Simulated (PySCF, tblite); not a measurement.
Isomers of C4H7NO2Si. Method: GFN2-xTB as coded in tblite; computed harmonic values from a numerical Hessian at the method's own geometry, unscaled. Errors from tens to a few hundred cm⁻¹ against measured bands are possible. Modes of hydrogen on silicon can be 10 to 20 % off. One conformer each.

Electronic energies: PBE0/pcSseg-1 single points on the GFN2-xTB geometries (PySCF, gas phase).

```json
{"SMILES": "O=C(O)C#CCN[SiH3]", "electronic energy, lowest = 0 (kcal/mol)": "99.7"}
{"SMILES": "CO[C@]([SiH3])(C#N)C=O", "electronic energy, lowest = 0 (kcal/mol)": "112.9"}
{"SMILES": "[H]/N=C/C1=CCO[SiH2]O1", "electronic energy, lowest = 0 (kcal/mol)": "54.4"}
{"SMILES": "[H]/N=C/C1=C[Si@H](OC)O1", "electronic energy, lowest = 0 (kcal/mol)": "73.3"}
{"SMILES": "C=C1C=N[Si@@H](OC)O1", "electronic energy, lowest = 0 (kcal/mol)": "37.9"}
{"SMILES": "Nc1occc1[SiH2]O", "electronic energy, lowest = 0 (kcal/mol)": "50.5"}
{"SMILES": "Cc1nocc1O[SiH3]", "electronic energy, lowest = 0 (kcal/mol)": "91.9"}
{"SMILES": "O[SiH](O)n1cccc1", "electronic energy, lowest = 0 (kcal/mol)": "0.0"}
```

Question: How do GFN2-xTB zero-point energies change the relative energies?

Answer: 
| SMILES | ZPE (kcal/mol) | of it from modes above 1550 cm⁻¹ | electronic (kcal/mol) | with ZPE, lowest = 0 (kcal/mol) | lowest mode (cm⁻¹) | rings |
| --- | --- | --- | --- | --- | --- | --- |
| O[SiH](O)n1cccc1 | 67.0 | 34.2 | 0.0 | 0.0 | 29 | 1 |
| C=C1C=N[Si@@H](OC)O1 | 67.1 | 34.2 | 37.9 | 38.1 | 69 | 1 |
| Nc1occc1[SiH2]O | 65.7 | 33.0 | 50.5 | 49.2 | 55 | 1 |
| [H]/N=C/C1=CCO[SiH2]O1 | 65.9 | 33.1 | 54.4 | 53.3 | 34 | 1 |
| [H]/N=C/C1=C[Si@H](OC)O1 | 66.3 | 34.2 | 73.3 | 72.6 | 58 | 1 |
| Cc1nocc1O[SiH3] | 64.2 | 31.9 | 91.9 | 89.2 | 53 | 1 |
| O=C(O)C#CCN[SiH3] | 62.5 | 33.6 | 99.7 | 95.2 | 23 | 0 |
| CO[C@]([SiH3])(C#N)C=O | 61.7 | 32.6 | 112.9 | 107.6 | 73 | 0 |

The zero-point energies span 5.4 kcal/mol, from `CO[C@]([SiH3])(C#N)C=O` to `C=C1C=N[Si@@H](OC)O1`. The order is unchanged.

Question: And how do the electronic energies of GFN2-xTB itself compare?

Answer: `O[SiH](O)n1cccc1` 0.0; `C=C1C=N[Si@@H](OC)O1` 35.6; `Nc1occc1[SiH2]O` 51.5; `[H]/N=C/C1=CCO[SiH2]O1` 41.1; `[H]/N=C/C1=C[Si@H](OC)O1` 82.8; `Cc1nocc1O[SiH3]` 60.9; `O=C(O)C#CCN[SiH3]` 100.6; `CO[C@]([SiH3])(C#N)C=O` 121.5 kcal/mol, lowest = 0. Against the energies above, taken from the same isomer `O[SiH](O)n1cccc1`, the largest difference is 31.0 kcal/mol.

Question: What do entropy and thermal enthalpy add at 298.15 K and 1 bar (rigid rotor, harmonic oscillator, one conformer each)?

Answer: 
| SMILES | point group | symmetry number | S (cal/(mol K)) | H − H(0) (kcal/mol) | ZPE + H − H(0) − TS (kcal/mol) |
| --- | --- | --- | --- | --- | --- |
| O[SiH](O)n1cccc1 | C1 | 1 | 94.5 | 6.34 | 45.1 |
| C=C1C=N[Si@@H](OC)O1 | C1 | 1 | 93.2 | 6.24 | 45.6 |
| Nc1occc1[SiH2]O | C1 | 1 | 92.1 | 6.22 | 44.4 |
| [H]/N=C/C1=C[Si@H](OC)O1 | C1 | 1 | 96.6 | 6.63 | 44.1 |
| Cc1nocc1O[SiH3] | Cs | 1 | 94.5 | 6.27 | 42.3 |
| CO[C@]([SiH3])(C#N)C=O | C1 | 1 | 100.7 | 7.32 | 39.0 |

Not tabulated: `[H]/N=C/C1=CCO[SiH2]O1` (point group not settled); `O=C(O)C#CCN[SiH3]` (lowest mode only 23 cm⁻¹).

Wall times with 15 atoms in the input: PBE0/pcSseg-1 NMR shielding in PySCF (8 runs), 19 to 59 s each. They ran on one thread of various Arm Neoverse and Intel Xeon processors. Each time covers all that its run computed. The hosts were shared with other jobs.
